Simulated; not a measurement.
Fractional charge and spin in the 6p shell of radon: the spin-up occupation runs from 2 to 3 and the spin-down occupation from 1 to 2; the fullest corner is Rn+, [Hg] 6p(up 3, down 2). Method: scalar-relativistic Kohn-Sham, SCAN, spin-polarised, spherical densities, finite nucleus; meta-GGA in the generalised Kohn-Sham scheme; Fermi nuclear charge, rms radius of each element as measured or else 0.836 A^(1/3) + 0.57 fm; computed with a radial shooting solver on a logarithmic mesh with Libxc functionals. Energy (eV) above the fullest corner. The planes named below are the two flat planes that join the four corners, with an edge along up + down = one added electron.

down \ up,2,2.25,2.5,2.75,3
1,50.584,42.027,34.060,26.659,19.841
1.25,42.329,34.421,27.072,20.302,14.084
1.5,34.666,27.377,20.662,14.493,8.881
1.75,27.536,20.883,14.772,9.212,4.189
2,20.959,14.912,9.409,4.439,0.000

Corners above the fullest one (they belong to Rn2+ and the next ion): (up 3, down 1) 19.841 eV, (up 2, down 2) 20.959 eV, (up 2, down 1) 50.584 eV. With half an added electron in each spin the energy lies 0.262 eV from the planes, and with half an added electron in spin up alone -1.152 eV. The planes are only a guide here: the flat-plane condition holds for ground states with one frontier orbital, while this shell is degenerate and averaged over m.

Cost: 25 timed runs behind this needed 0.32 to 0.58 s of wall time each (median 0.45 s), on one thread (processor not recorded).
